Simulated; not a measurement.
Values are calculated unless marked as measured or tabulated.
Problem. The table gives one normalised radial function P(r) = r R(r) of Md51+ in [Kr] 4d10 4f4 (r in bohr). Code: a radial shooting solver on a logarithmic mesh with Libxc functionals. Model: scalar-relativistic Kohn-Sham, SCAN, spin-polarised, spherical densities, finite nucleus; open shells are filled with parallel spins first (spin-orbit coupling, left out, can overturn this in heavy ions); meta-GGA in the generalised Kohn-Sham scheme; Fermi nuclear charge, rms radius 5.89 fm (estimated from 0.836 A^(1/3) + 0.57 fm).

r	P
0.0009054	0.0150
0.001142	0.0216
0.001452	0.0313
0.001845	0.0454
0.002346	0.0655
0.002982	0.0943
0.003791	0.1348
0.004781	0.1889
0.006078	0.2645
0.007726	0.3643
0.009822	0.4901
0.01249	0.6385
0.01587	0.7956
0.02018	0.9301
0.02545	0.9888
0.03235	0.9047
0.04113	0.6014
0.05228	0.0531
0.06646	-0.6474
0.08449	-1.2376
0.1066	-1.3471
0.1355	-0.7154
0.1722	0.5397
0.2189	1.7703
0.2783	2.2372
0.3538	1.7658
0.4461	0.9329
0.5672	0.3018
0.721	0.0552
0.9166	0.0050

Which n and l does it have? It may be an empty orbital.

Solution. n = 4, l = 1: the number of nodes gives n - l - 1 = 2, the rise at small r (about r^(l+1), flatter next to the nucleus through relativity) gives l, and the extent must fit the shell. The curve is that of 4p up; the table hardly tells the two spins apart. 4p up: eigenvalue -3647.4 eV, 2 radial nodes at r = 0.0533, 0.157 bohr, <r> = 0.282 bohr, 90 % of the charge inside 0.404 bohr.

Timing: the calculation behind this took 0.21 s of wall time on one thread (processor not recorded).
